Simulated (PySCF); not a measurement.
Finite-field polarisability of Ru²⁺ (ruthenium, charge +2)

[Kr] 4d6, high-spin 5D determinant. Computed with PySCF 2.14 in aug-cc-pwCVDZ-PP with ECP28MDF (6s6p5d3f, 70 functions), with scalar relativity through the core potential. Frozen: 4s2 4p6. Energy changes in a uniform field (μhartree):

```tsv
axis	F (au)	HF	MP2	CCSD	CCSD(T)
x	0.0051	-99.446	-102.247	-102.615	-103.314
x	0.0102	-397.863	-409.077	-410.551	-413.351
z	0.0054	-98.769	-99.882	-100.217	-100.680
z	0.0108	-395.185	-399.642	-400.987	-402.840
```

By symmetry the remaining axis equals x.

Question: Derive α along x at CCSD(T) from the two fields.

Answer: With ΔE = −αF²/2 − γF⁴/24, α = −(16 ΔE(F) − ΔE(2F))/(6F²) = 7.944 bohr³.

Question: And the mean polarisability at each level?

Answer: The components xx, yy, zz at CCSD(T) are 7.944, 7.944, 6.905, the third axis being equal by symmetry to one of the two computed. Means: HF 7.355, MP2 7.524, CCSD 7.551, CCSD(T) 7.597 bohr³.

A double-zeta set is small for polarisabilities.
